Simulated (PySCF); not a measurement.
## C₅H₁₀N₂OSi: full NMR table

| Quantity | Value |
| --- | --- |
| Formula | C5H10N2OSi |
| SMILES | CCO[SiH2]n1ccnc1 |
| Point group of the computed structure | C1 |
| Degrees of unsaturation | 3 |
| Carbon signals | 5 |
| Proton signals | 6 |

Structure with atom numbers: `[CH3:1][CH2:2][O:3][SiH2:4][n:5]1[cH:6][cH:7][n:8][cH:9]1`. Each H is labelled by its parent atom.

PySCF 2.14.0 with density-fitted response routines calculation with σ from GIAO-CAM-B3LYP/pcSseg-1 and PBE0-D3(BJ)/def2-SVP geometry; no relativistic terms, gas phase, one computed conformer, one averaged value for each set of equivalent atoms.

Shifts are taken against calculated references (same method and geometry level): TMS for ¹H and ¹³C and ²⁹Si; ¹⁵N vs NH3; ¹⁷O against H2O.

```tsv
carbon	δC, type	δH (multiplicity)	HMBC from (2–3 bonds)	span of the C tensor (ppm)
C1	19.6, CH3	1.29 (t)	H(C2)	37
C2	61.4, CH2	3.39 (q)	H(Si4), H(C1)	72
C6	127.5, CH	7.07 (m)	H(C7), H(C9), H(Si4)	177
C7	142.3, CH	7.36 (m)	H(C9), H(C6)	168
C9	148.1, CH	7.32 (m)	H(C7), H(C6), H(Si4)	150
```

Other nuclei:
```csv
atoms,nucleus,environment,δ (ppm),σ (ppm)
H(Si4),¹H,"hydrogen on a silicon bonded to N, O",5.06,26.26
Si4,²⁹Si,"silicon bonded to N, O, 2 H",-34.9,378.3
N8,¹⁵N,pyridine-type nitrogen of an azole,320.0,-52.7
N5,¹⁵N,pyrrole-type ring nitrogen,203.7,63.6
O3,¹⁷O,"oxygen bonded to C, Si",63.1,275.4
```

- Carbon types of the structure: 3 × CH, 1 × CH2, 1 × CH3, leaving 2 H on heteroatoms.
- δC 148.1: aromatic CH between two ring heteroatoms.
- δC 142.3, 127.5: aromatic CH next to a ring nitrogen.
- δC 61.4: sp3 CH2 bonded to O; the inductive effect lowers its shielding.
- δH 7.32: hydrogen on an aromatic CH between two ring heteroatoms; the ring current deshields protons in the ring plane.
- δH 3.39: hydrogen on an sp3 CH2 bonded to O; its carbon carries O, an electronegative neighbour.

Shifts are as computed, not scaled to solution data. Of 1211 compounds with measured shifts, 218 miss one by over three times the rms of a fit or turn the order of signals round; such compounds aren't used in these exercises. Experimental scales use liquid or dissolved standards, which lie at an offset from isolated NH3 (liquid NH3: subtract about 20 ppm) and H2O (liquid H2O: subtract about 36 ppm). Unscaled 15N shifts of sp2 nitrogen come out 20 to 40 ppm too high even then. No couplings were computed; multiplicities are counted from neighbouring protons, with m where these are inequivalent, close in shift, in a saturated or five-membered ring or joined by F or P, and br s for small geminal =CH2 splittings.

Timing: the CAM-B3LYP/pcSseg-1 NMR shielding run behind this (19 atoms in its input) took 1.7 min (wall time) on one thread of AMD EPYC, with a peak memory of 1.1 GiB. The host was shared with other jobs.
